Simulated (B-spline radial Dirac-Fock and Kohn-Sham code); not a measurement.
# Characteristic X-ray lines: Rn⁶⁺

System: radon as Rn⁶⁺, configuration 1s2 2s2 2p6 3s2 3p6 3d10 4s2 4p6 4d10 4f14 5s2 5p6 5d10 6s2, inside a Watson sphere of charge -6 and radius 2.7 Å (a model of the Madelung potential; inside it an electron's potential energy is raised by 32.0 eV).

Calculated with a radial B-spline solver, using relaxed Dirac-Fock hole states (ΔSCF) with Breit and QED corrections and a finite nucleus. A line energy is the difference of two single-hole energies; the list is a selection of electric-dipole transitions between resolved j subshells. Electron correlation is not included.

```csv
line,energy (eV),wavelength (Å)
K-N3,97596.0,0.12704
K-N2,97438.6,0.12724
K-M3,94856.3,0.13071
K-M2,94235.3,0.13157
K-L3,83781.3,0.14799
K-L2,81062.4,0.15295
L1-O3,17928.3,0.69155
L2-O4,17284.5,0.71731
L1-N3,17258.5,0.71839
L1-N2,17101.2,0.72500
L2-N4,16766.0,0.73950
L2-N1,16232.5,0.76380
```
